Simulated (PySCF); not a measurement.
# Cm²⁺: ionisation energy

Cm²⁺ [Rn] 5f8 (7F) → Cm³⁺ [Rn] 5f7 (8S), as a difference of total energies. Computed with PySCF 2.14 in cc-pVDZ-X2C (9s8p6d4f1g, 100 functions), with scalar relativity by spin-free X2C-1e. Correlated levels: valence: [Xe] 4f14 5d10 frozen; valence and next inner shell: [Kr] 4d10 4f14 frozen. The calculations carry no spin-orbit coupling.

```
                                method  ionisation energy (eV)
                                   UHF                  16.968
                               LC-wPBE                  20.583
                                B2PLYP                  20.099
                               wB97M-V                  20.366
                         MP2 (valence)                  19.655
                     SCS-MP2 (valence)                  19.612
    MP2 (valence and next inner shell)                  19.759
SCS-MP2 (valence and next inner shell)                  19.578
```

Q: How much does correlation contribute at MP2 (valence and next inner shell)?

A: 19.759 − (16.968) = 2.791 eV, measured against UHF.

The reference lies between the lowest fine-structure levels, while these numbers refer to the centres of the terms.

Errors of the correlated levels include the incompleteness of this basis and the frozen core.

For comparison: 20.1 ± 0.4 eV (semi-empirical (NIST evaluation); NIST Atomic Spectra Database, ionization energies).
